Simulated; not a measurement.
Ge V, configuration [Ar] 3d10. Calculated with a radial shooting solver on a logarithmic mesh with Libxc functionals: Dirac Kohn-Sham, LDA (Slater exchange, Perdew-Wang correlation), spin-unpolarised, spherical densities, point nucleus.

Unscreened Slater integrals over Kohn-Sham orbitals (hartree). Large and small components are both included. Empty in this configuration: 4s1/2.

integral,value
"F0(3d5/2,3d5/2)",1.2834
"F2(3d5/2,3d5/2)",0.60102
"F4(3d5/2,3d5/2)",0.37528
"F0(3d5/2,3d3/2)",1.2875
"F2(3d5/2,3d3/2)",0.60281
"G2(3d5/2,3d3/2)",0.60191
"G4(3d5/2,3d3/2)",0.37585
"F0(3d5/2,3p3/2)",1.3297
"F2(3d5/2,3p3/2)",0.63145
"G1(3d5/2,3p3/2)",0.77325
"G3(3d5/2,3p3/2)",0.47319
"F0(3d5/2,3p1/2)",1.3405
"G3(3d5/2,3p1/2)",0.47744
"F0(3d5/2,4s1/2)",0.64516
"G2(3d5/2,4s1/2)",0.070833
"F0(3d3/2,3d3/2)",1.2916
"F2(3d3/2,3d3/2)",0.60465
"F0(3d3/2,3p3/2)",1.3340
"F2(3d3/2,3p3/2)",0.63314
"G1(3d3/2,3p3/2)",0.77439
"G3(3d3/2,3p3/2)",0.47399
"F0(3d3/2,3p1/2)",1.3448
"G1(3d3/2,3p1/2)",0.78369
"F0(3d3/2,4s1/2)",0.64569
"G2(3d3/2,4s1/2)",0.070021
"F0(3p3/2,3p3/2)",1.3906
"F2(3p3/2,3p3/2)",0.69408
"F0(3p3/2,3p1/2)",1.4020
"G2(3p3/2,3p1/2)",0.69863
"F0(3p3/2,4s1/2)",0.65296
"G1(3p3/2,4s1/2)",0.049149
"F0(3p1/2,3p1/2)",1.4138
"F0(3p1/2,4s1/2)",0.65418
"G1(3p1/2,4s1/2)",0.048594
"F0(4s1/2,4s1/2)",0.51437

Time and hardware: the run behind this needed 0.09 s (wall time) on one thread (processor not recorded).
